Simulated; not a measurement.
Spin polarisation of the 6d7 shell in Mt. Start: [Rn] 5f14 6d(up 3.5, down 3.5) 7s2; electrons of 6d are moved from spin down to spin up, other shells keep equal spins. Calculated with a radial shooting solver on a logarithmic mesh with Libxc functionals: scalar-relativistic Kohn-Sham, r2SCAN, spin-polarised, spherical densities, finite nucleus; meta-GGA in the generalised Kohn-Sham scheme; Fermi nuclear charge, rms radius of each element as measured or else 0.836 A^(1/3) + 0.57 fm.

| moment (Bohr magnetons) | E - E(0) (eV) | e(6d up) (eV) | e(6d down) (eV) | 7s down minus up (eV) |
|---|---|---|---|---|
| 0 | 0.000 | -6.056 | -6.056 | 0.000 |
| 0.75 | -0.101 | -6.316 | -5.777 | 0.389 |
| 1.5 | -0.404 | -6.559 | -5.482 | 0.777 |
| 2.25 | -0.909 | -6.784 | -5.168 | 1.162 |
| 3 | -1.615 | -6.989 | -4.836 | 1.542 |

At moment 3 the spin-polarisation energy is -1.615 eV and the 6d exchange splitting 2.153 eV, that is 0.718 eV per Bohr magneton; E = -I m^2/4 would give I = 0.718 eV.

Time and hardware: 5 timed runs behind this took 0.41 to 0.42 s of wall time each (median 0.41 s), on one thread (processor not recorded).
